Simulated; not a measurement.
Exchange energies: the exact (Fock) value of the Kohn-Sham orbitals and density-functional approximations, in hartree. Species: Cn [Rn] 5f14 6d10 7s2; Zn2+ [Ar] 3d10; Mn+ [Ar] 3d5 4s1; Cd12+ [Kr]. Calculated with a radial shooting solver on a logarithmic mesh with Libxc functionals: non-relativistic Kohn-Sham, exchange-only PBE, spin-polarised, spherical densities, point nucleus. Every spin shell is full or empty, so the densities are truly spherical. Functionals are evaluated on that one density, not self-consistently.

functional        Cn      Zn2+       Mn+     Cd12+
exact       -595.188  -69.1016  -50.7464  -140.227
LDA          -575.65   -65.126   -47.484   -132.97
PBEsol       -585.72   -67.410   -49.339   -136.85
revPBE       -593.47   -69.146   -50.746   -139.80
PW91         -595.23   -69.289   -50.825   -140.16
WC           -591.84   -68.541   -50.219   -138.90
B86b         -594.86   -69.339   -50.884   -140.19
G96          -597.88   -69.490   -50.957   -140.68
EV93         -591.53   -69.432   -51.082   -139.93
APBE         -596.10   -69.609   -51.102   -140.65
TPSS         -592.07   -69.269   -50.873   -139.85
r2SCAN       -593.56   -69.218   -50.816   -140.08
MVS          -595.21   -69.229   -50.766   -140.23

Cost: 4 timed runs behind this took 0.24 to 0.51 s of wall time each, on one thread (processor not recorded).
